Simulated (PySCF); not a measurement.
Match the calculated data to a structure.

All candidates are CH11GeNSi2.

* 13C NMR: chemical shifts (computed TMS as zero) by class: 36.1 (1 C) ppm [GIAO B3LYP/pcSseg-1]
* Rotational structure: rotational constants A, B, C: 2.342, 1.220, 0.933 GHz [PBE0-D3(BJ)/def2-SVP]
* XPS: Si2p3/2 106.1, Si2p3/2 106.3, C1s 291.4, N1s 404.1, Si1s 1845.8, Si1s 1846.0 eV [ΔSCF SCAN, pcX-2 on the ionised atom, pcseg-1 elsewhere, spin-free X2C, 2p3/2 from a spin–orbit splitting computed afterwards within the 2p shell]
* Valence photoelectron: vertical ionisation energy: 8.63 eV [ΔSCF CAM-B3LYP/def2-SVPD]
* 1H NMR: chemical shifts (computed TMS as zero) by class: 4.78 (2 H), 3.57 (3 H), 3.53 (2 H), 2.60 (3 H), -0.47 (1 H) ppm [GIAO B3LYP/pcSseg-1]
* Dipole: 1.00 D [CAM-B3LYP/def2-SVPD]
* Polarisability: 114.2 au [CAM-B3LYP/def2-SVPD]
* NMR, other nuclei: isotropic shieldings of nuclei other than C and H, by class: 247 (1 N), 440 (1 Si), 441 (1 Si), 1418 (1 Ge) ppm [GIAO B3LYP/pcSseg-1]

Gas-phase values; electronic properties from PySCF, density fitting. Levels stand in brackets. Isolated species at its PBE0-D3(BJ)/def2-SVP geometry (one conformer only). Relativistic effects, spin–orbit coupling among them, are left out (core-ionisation runs apart) although an element past zinc is present. NMR classes are plain means over equivalent atoms (diastereotopic ones count apart unless rotation or inversion swaps them), as if these changed places fast.

Problem. Which candidate is it?
A. `C[NH][GeH2][SiH2][SiH3]`
B. `CN[Si@@H]([SiH3])[GeH3]`
C. `[SiH3][CH2][GeH2][NH][SiH3]`
D. `[CH3][GeH2][N]([SiH3])[SiH3]`

Solution. A. It is `C[NH][GeH2][SiH2][SiH3]`. Numbering: `[CH3:1][NH:2][GeH2:3][SiH2:4][SiH3:5]`. The one carbon: N-methyl carbon [C1] (36.1 ppm). Hydrogen classes from least to most shielded: 2 H on a germanium bonded to N, Si and 2 H, Ge3 (4.78 ppm, a mean of values up to 0.5 ppm apart in this geometry), 3 H on an SiH3 silicon, Si5 (3.57 ppm), 2 H on an SiH2 silicon, Si4 (3.53 ppm), 3 H on an N-methyl carbon, C1 (2.60 ppm, a mean of values up to 0.7 ppm apart in this geometry), 1 H on a nitrogen bonded to C, Ge and H, N2 (-0.47 ppm). The other shieldings belong to: 247 ppm, nitrogen bonded to C, Ge and H [N2]; 440 ppm, SiH2 silicon [Si4]; 441 ppm, SiH3 silicon [Si5]; 1418 ppm, germanium bonded to N, Si and 2 H [Ge3]. The core levels belong to: Si2p3/2 106.1 eV, SiH2 silicon [Si4]; Si2p3/2 106.3 eV, SiH3 silicon [Si5]; C1s 291.4 eV, N-methyl carbon [C1]; N1s 404.1 eV, nitrogen bonded to C, Ge and H [N2]; Si1s 1845.8 eV, SiH2 silicon [Si4]; Si1s 1846.0 eV, SiH3 silicon [Si5]. No core level of Ge was computed. The first electron is taken from the HOMO, whose largest Löwdin shares are 0.54 on the nitrogen bonded to C, Ge and H, 0.10 on the N-methyl carbon, 0.10 on the germanium bonded to N, Si and 2 H and 0.06 on a Ge–H hydrogen. The optimised geometry has point group C1 and is an asymmetric top. NMR values of atoms bound to Ge lack the spin–orbit term that these neighbours bring.

The others, at the same levels:
- `CN[Si@@H]([SiH3])[GeH3]` fails: its computed 1H shifts are 5.10 (1 H), 3.45 (3 H), 3.37 (3 H), 2.70 (3 H), -1.01 (1 H) ppm, vertical ionisation energy is 8.45 eV (against 8.63 eV) and static isotropic polarisability is 116.1 au (against 114.2 au).
- `[CH3][GeH2][N]([SiH3])[SiH3]` fails: its computed 13C shifts are -2.3 (1 C) ppm, core binding energies are Si2p3/2 106.9 (×2), C1s 290.4, N1s 403.5, Si1s 1846.8 (×2) eV and 1H shifts are 4.87 (2 H), 4.65 (6 H), 0.62 (3 H) ppm.
- `[SiH3][CH2][GeH2][NH][SiH3]` fails: its computed 13C shifts are -7.8 (1 C) ppm, core binding energies are Si2p3/2 106.5, Si2p3/2 106.8, C1s 289.9, N1s 403.8, Si1s 1846.3, Si1s 1846.7 eV and 1H shifts are 4.85 (2 H), 4.59 (3 H), 3.93 (3 H), 0.21 (2 H), -0.81 (1 H) ppm.

Each candidate is one conformer, not necessarily the lowest. Dipoles, sizes and rotational constants follow the conformer. The torsions of the flexible species, by atom-mapped SMILES:
- `[CH3:1][NH:2][GeH2:3][SiH2:4][SiH3:5]`: C1–N2–Ge3–Si4 67°, N2–Ge3–Si4–Si5 34°
- `[CH3:1][NH:2][Si@@H:3]([SiH3:4])[GeH3:5]`: C1–N2–Si3–Si4 68°
- `[CH3:1][GeH2:2][N:3]([SiH3:4])[SiH3:5]`: C1–Ge2–N3–Si4 35°
- `[SiH3:1][CH2:2][GeH2:3][NH:4][SiH3:5]`: Si1–C2–Ge3–N4 -34°, C2–Ge3–N4–Si5 -66°

Time and hardware: 10 timed runs behind this (inputs of 16 atoms) took 22 s to 3.4 min of wall time each (median 60 s), on one thread (processor not recorded). Among them: B3LYP/pcSseg-1 NMR shielding (4 runs), 22 to 34 s each; TDDFT CAM-B3LYP/def2-SVPD (2 runs), 87 s to 3.3 min each; PBE0-D3(BJ)/def2-SVP geometry optimisation, 3.4 min. The times give a sense of scale, and aren't a controlled comparison.
